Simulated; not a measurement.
A set of 12 reactions (ligand exchange), with CCSD(T)/CBS values in kJ/mol:

```csv
reaction,ΔE
`O[SiH]([AlH2])S` + H–F → `F[SiH]([AlH2])S` + H₂O,-34.2
`C#[C][Ti]([OH])([OH])[OH]` + H₂S → `[OH][Ti]([OH])([OH])[SH]` + `C#C`,-62.2
`[NH2][Ge]([NH2])([NH2])[F]` + H–F → `[NH2][Ge]([NH2])([F])[F]` + NH₃,-53.0
`BB(C)OC` + CH₃OH → `COB(C)OC` + BH₃,-157.3
`N[Si](N)(O)[SiH3]` + `[OH][GeH2][F]` → `[F][GeH2][O][SiH3]` + `N[SiH](N)O`,-108.8
`C#C[SiH2][AlH][Cl]` + H–F → `C#C[SiH2]F` + `[AlH2][Cl]`,-124.6
`C[SiH](F)[GeH3]` + `O[AsH2]` → `O[AsH][GeH3]` + `C[SiH2]F`,-23.3
`[NH]=[Ta]([NH2])([Cl])[Cl]` + HCl → `[NH]=[Ta]([Cl])([Cl])[Cl]` + NH₃,-54.5
`[AlH2][O][AlH2]` + `NCS` → `[AlH2][NH]CS` + `[OH][AlH2]`,55.6
`B[BH][GeH3]` + `CSS` → `CS[S][GeH3]` + `BB`,-39.1
`N[Si](F)(F)F` + `O[Si](Cl)(Cl)Cl` → `F[Si](F)(F)O[Si](Cl)(Cl)Cl` + NH₃,-52.2
`C=C(F)O[SiH3]` + `[OH][GeH2][O][SiH3]` → `[SiH3][O][GeH2][O][SiH3]` + `C=C(O)F`,-15.9
```

Calculated with an electronic-structure code (gas phase, PBE0-D4/def2-TZVP geometries, no zero-point term in ΔE). CCSD(T)/CBS adds triple-zeta CCSD(T) − MP2 to the extrapolated MP2 energy (def2 sets, frozen cores). This one scheme is used for every species. DFT in def2-TZVPP. B3LYP here is the variant with VWN-RPA as its local correlation; programs differ in this. Elements past krypton have def2 core potentials. For As, Ge, Ta, Ti outer-core shells are correlated without core-valence functions, which leaves a few kJ/mol of doubt a bond. Scalar relativity is left out up to krypton. Each species was taken in one conformer, which may not be the lowest. Close contacts that the SMILES don't draw, and that count in the energies: S···Al 2.49 Å in `O[SiH]([AlH2])S`; S···Al 2.53 Å in `F[SiH]([AlH2])S`.

(1) Give the mean, mean absolute and largest difference (level minus CCSD(T)/CBS, kJ/mol) for: PBE0-D4, B3LYP-D4, ωB97X-V, B2PLYP, PBE, r2SCAN, PBE0, MP2/def2-TZVPP, CCSD/def2-TZVPP, HF/def2-QZVPP, MP2/def2-QZVPP, SCS-MP2/def2-QZVPP, HF/CBS(def2), CCSD/CBS(def2). (Best estimate.)

The largest T1 diagnostic in the set is 0.025, for `[OH][Ti]([OH])([OH])[SH]` (customary mark 0.02).

CCSD(T)/CBS is a level of theory with its own doubt, and the functionals carry their triple-zeta basis error, so these figures describe this set and don't rank the functionals.

Results:

(1) Computed: 
```csv
level,mean,mean absolute,largest
PBE0-D4,3.8,6.4,20.3
B3LYP-D4,-1.8,2.5,-9.2
ωB97X-V,-0.3,2.8,-10.7
B2PLYP,-2.7,4.1,-11.1
PBE,6.3,10.4,28.5
r2SCAN,-0.3,4.5,-13.2
PBE0,4.1,6.8,17.9
MP2/def2-TZVPP,-2.9,4.0,-8.1
CCSD/def2-TZVPP,-0.3,3.0,8.1
HF/def2-QZVPP,-10.3,14.9,-36.1
MP2/def2-QZVPP,-3.3,4.1,-8.2
SCS-MP2/def2-QZVPP,-4.3,5.2,-13.9
HF/CBS(def2),-10.4,15.0,-36.5
CCSD/CBS(def2),-0.5,1.9,-4.5
```

Wall times of runs on species here (2 to 15 atoms): PBE0-D4/def2-TZVPP single point (44 runs), 0.15 to 6 s each on 2 to 8 threads, plus one NVIDIA H100 GPU for 3 of the runs; wB97X-V/def2-TZVPP single point (44 runs), 0.4 to 15 s each on 2 to 8 threads, plus one NVIDIA H100 GPU for 3 of the runs; PBE0-D4/def2-TZVP relaxation (44 runs), 0.6 s to 2.3 min each on 2 to 8 threads, plus one NVIDIA H100 GPU for 3 of the runs; PBE0-D4/def2-TZVP vibrational analysis (39 runs), 0.8 s to 4.4 min each on 2 to 8 threads, plus one NVIDIA H100 GPU for one of the runs. They ran on various AMD EPYC, Arm Neoverse and Intel Xeon processors (where recorded). Some hosts and some GPUs were shared, so the times are rough. The program was a development build.
